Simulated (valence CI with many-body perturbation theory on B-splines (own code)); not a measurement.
**Missing levels of Mt78+**

Computed by configuration interaction combined with many-body perturbation theory (CI+MBPT): three valence electrons over a frozen Dirac-Fock core [Ar] 3d10, a basis of 11 s, 11 p, 9 d, 7 f, 5 g, 2 h, 1 i functions for each j, with the one-electron correlation potential Σ1, the two-electron term Σ2, the three-electron term Σ3, Breit, model QED; selected CI, second order for the rest (own B-spline code, finite nucleus).

The last digits are not significant, and no measured levels were compared; by estimate large intervals hold to a few tenths of a per cent, small ones and those within an open d or f shell to about a per cent.

| Level | E (Ry) |
| --- | --- |
| (4s^2 4p1/2) J=1/2 | 0.000 |
| (4s 4p1/2^2) J=1/2 | ? |
| (4s^2 4p3/2) J=3/2 | ? |
| (4s 4p1/2 4p3/2) J=3/2 [a] | ? |
| (4s 4p1/2 4p3/2) J=5/2 | 74.450 |
| (4s 4p1/2 4p3/2) J=3/2 [b] | 75.846 |
| (4s 4p1/2 4p3/2) J=1/2 | 76.075 |
| (4s^2 4d3/2) J=3/2 | 82.110 |
| (4p1/2^2 4p3/2) J=3/2 | 90.636 |
| (4s^2 4d5/2) J=5/2 | 92.988 |
| (4s 4p1/2 4d3/2) J=3/2 [a] | ? |
| (4s 4p1/2 4d3/2) J=5/2 | ? |
| (4s 4p1/2 4d3/2) J=1/2 | ? |
| (4s 4p1/2 4d3/2) J=3/2 [b] | 97.101 |
| (4s 4p1/2 4d5/2) J=5/2 [a] | 106.088 |
| (4s 4p1/2 4d5/2) J=7/2 | 107.019 |
| (4s 4p1/2 4d5/2) J=5/2 [b] | 107.744 |
| (4s 4p1/2 4d5/2) J=3/2 | 107.924 |
| (4p1/2^2 4d3/2) J=3/2 | 110.906 |
| (4s^2 4f5/2) J=5/2 | 114.716 |

Levels are named by their leading jj configuration (3d3/2^4 stands for four electrons in 3d with j = 3/2), which in mixed levels can hold well under half, so a name can repeat and another be missing. Letters in brackets count levels of one name in rising energy.

Task: The levels stand in rising order. What does the calculation give for the missing energies?

Result: (4s 4p1/2^2) J=1/2 14.860; (4s^2 4p3/2) J=3/2 60.331; (4s 4p1/2 4p3/2) J=3/2 [a] 73.302; (4s 4p1/2 4d3/2) J=3/2 [a] 93.960; (4s 4p1/2 4d3/2) J=5/2 95.085; (4s 4p1/2 4d3/2) J=1/2 96.740.

Run time: the run behind this took 2 min of wall time on one thread of Arm Neoverse V1. The host was shared with other jobs.
